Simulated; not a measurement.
PBE exchange is replaced step by step with exact exchange (0 % is PBE, 25 % PBE0; no dispersion term), basis def2-TZVP. System: the cluster Al2S2. The state is a singlet with charge 0. Geometry: PBE0-D4/def2-TZVP, each spin state at its own.

The relaxed triplet has other bonds than the singlet, so its gap is one between isomers. The relaxed quintet has other bonds than the singlet, so its gap is one between isomers.

Geometry of the singlet:

```xyz
4

Al    0.534   -0.947   -2.190
Al   -0.208    0.348    0.792
S    -1.178    0.094   -1.087
S     0.853    0.504    2.485
```

At PBE-D4/def2-TZVP the gap within one spin of the charge 0 triplet nearly closes, so an electron or hole may be smeared out by delocalisation error. The structure comes from a short search, and lower isomers may exist.

```
exact exchange (%)  HOMO (eV)  LUMO (eV)  gap (eV)  triplet − singlet (kJ/mol)  quintet − singlet (kJ/mol)
                 0      -5.85      -3.36      2.49                       156.8                       237.8
                 5      -6.06      -3.23      2.82                       158.9                       238.1
                10      -6.27      -3.10      3.17                       160.2                       238.5
                15      -6.48      -2.97      3.51                       160.3                       238.8
                25      -6.91      -2.71      4.20                       157.8                       239.3
                50      -8.00      -2.05      5.95                       149.2                       239.5
```

Problem. Fit a straight line to the column «quintet − singlet (kJ/mol)» against the share of exact exchange and predict its value at 35 %.

Solution. With x = exact exchange (%) and y = quintet − singlet (kJ/mol): mean x = 17.5, mean y = 238.7; Σ(x − x̄)(y − ȳ) = 55, Σ(x − x̄)² = 1638; slope b = 0.03358, intercept a = ȳ − b·x̄ = 238.1. The residuals of the fitted rows reach 0.4. At x = 35 the line gives 238.1 + (0.03358 × 35) = 239.3; the run gave 239.5, 0.2 more than the line.

Timing: 21 timed runs behind this (inputs of 4 atoms) took 1.4 to 10 s of wall time each (median 4 s), on 2 threads of Arm Neoverse V2. Among them: PBE-D4/def2-TZVP single point (3 runs), 1.4 to 7 s each; PBE0-D4/def2-TZVP single point (3 runs), 2.6 to 9.5 s each. Launch command: `dft run in.yaml --threads 2 --pin off --events-out ev --progress --plain --max-ram 4352MiB`. This isn't a like-for-like benchmark. The hosts were shared, and the program was a development build.
